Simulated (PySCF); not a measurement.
Several orderings of computed values.

Species are written as SMILES; each is one conformer at its optimised geometry, gas phase, non-relativistic unless stated; the electronic structure was computed with PySCF and density fitting.

Dipoles, sizes and rotational constants follow the conformer. The torsions of the flexible species, by atom-mapped SMILES:
- `[CH3:1][O:2][C:3](=[O:4])[c:5]1[o:6][cH:7][cH:8][p:9]1`: C1–O2–C3–O4 -1°, O2–C3–C5–O6 179°
- `[CH2:1]=[CH:2][CH:3]([F:4])[F:5]`: C1–C2–C3–F4 -128°
- `[F:1][C:2]1=[C:3]([SiH3:4])[P@H+:5]1[CH2:6][PH2:7]`: C3–P5–C6–P7 -77°, H–P7–C6–P5 -175°, H–P7–C6–P5 91°
- `[F:1][CH2:2][c:3]1[cH:4][cH:5][o:6][cH:7]1`: F1–C2–C3–C4 87°
- `[CH3:1][CH2:2][CH:3]1[C@@H:4]([F:5])[C@@H:6]1[F:7]`: C1–C2–C3–C4 84°
- `[CH2:1]=[C:2]([F:3])[CH2:4][F:5]`: C1–C2–C4–F5 0°

Question: Rank by smallest rotational constant, highest first (GFN2-xTB).
A. `C=CC(F)F`
B. `[P@@H+]1(CP)C([SiH3])=C1F`
C. `FCc1ccoc1`
D. `Fc1[pH]c([SiH3])cc1[SiH3]`
E. `COC(=O)c1occp1`

Answer: A (3.098 GHz), C (1.578 GHz), E (0.774 GHz), B (0.622 GHz), D (0.544 GHz).

Q: Give the two extremes of that set in cm⁻¹.

A: `Fc1[pH]c([SiH3])cc1[SiH3]`: 0.0181 cm⁻¹; `C=CC(F)F`: 0.1034 cm⁻¹.

Question: Rank by electronic spatial extent ⟨r²⟩ about the centre of nuclear charge, lowest first (CAM-B3LYP/def2-SVPD at GFN2-xTB geometries).
A. `C=CC(F)F`
B. `CCC1[C@@H](F)[C@@H]1F`
C. `C=C(F)CF`
D. `O=C1CC(Cl)C1`

Answer: A (396 bohr²), C (414 bohr²), D (764 bohr²), B (861 bohr²).

Q: By how much do the two ends of that ranking differ?

A: By 465 bohr², between `CCC1[C@@H](F)[C@@H]1F` and `C=CC(F)F`.

Question: Rank by HOMO–LUMO gap, highest first (CAM-B3LYP/def2-SVPD at GFN2-xTB geometries).
A. `F[C@@H]1C[C@H]1F`
B. `O=C1CC(C1)Cl`
C. `C=CC(F)F`
D. `COC(=O)C1=PC=CO1`
E. `FC1=C([SiH3])[P@H+]1CP`
F. `CCC1[C@@H](F)[C@@H]1F`

Answer: A (11.44 eV), F (10.87 eV), C (10.43 eV), B (9.01 eV), E (8.45 eV), D (7.42 eV).

Question: Rank by lowest triplet excitation (Tamm–Dancoff), lowest first (TDA CAM-B3LYP/def2-SVPD at GFN2-xTB geometries).
A. `F[C@@H]1C[C@H]1F`
B. `CCC1[C@@H](F)[C@@H]1F`
C. `O=C1CC(Cl)C1`
D. `C=CC(F)F`
E. `FC1=C([SiH3])[P@H+]1CP`
F. `COC(=O)c1occp1`

Answer: F (2.80 eV), C (3.75 eV), D (4.48 eV), E (4.82 eV), B (7.16 eV), A (7.34 eV).

Q: By how much do the two ends of that ranking differ?

A: By 4.54 eV, between `F[C@@H]1C[C@H]1F` and `COC(=O)c1occp1`.

Question: Rank by dipole moment, highest first (CAM-B3LYP/def2-SVPD at GFN2-xTB geometries).
A. `O=C1CC(Cl)C1`
B. `C=CC(F)F`
C. `F[C@@H]1C[C@H]1F`
D. `CCC1[C@@H](F)[C@@H]1F`

Answer: B (2.33 D), A (1.89 D), D (1.58 D), C (1.28 D).

Q: By how much do the two ends of that ranking differ?

A: By 1.05 D, between `C=CC(F)F` and `F[C@@H]1C[C@H]1F`.

Question: Rank by HOMO energy, lowest first (CAM-B3LYP/def2-SVPD at GFN2-xTB geometries).
A. `O=C1CC(Cl)C1`
B. `C=CC(F)F`
C. `C(C)C1[C@H]([C@@H]1F)F`
D. `FCC(=C)F`
E. `FC1=C([SiH3])[P@H+]1CP`
F. `COC(=O)c1occp1`

Answer: E (-13.29 eV), B (-9.88 eV), C (-9.58 eV), D (-9.21 eV), A (-9.04 eV), F (-8.49 eV).

Timing: 9 timed runs behind this (inputs of 9 to 16 atoms) took 7 s to 1.8 min of wall time each (median 24 s), on one thread of various Arm Neoverse and Intel Xeon processors (where recorded). Some hosts were shared with other jobs.
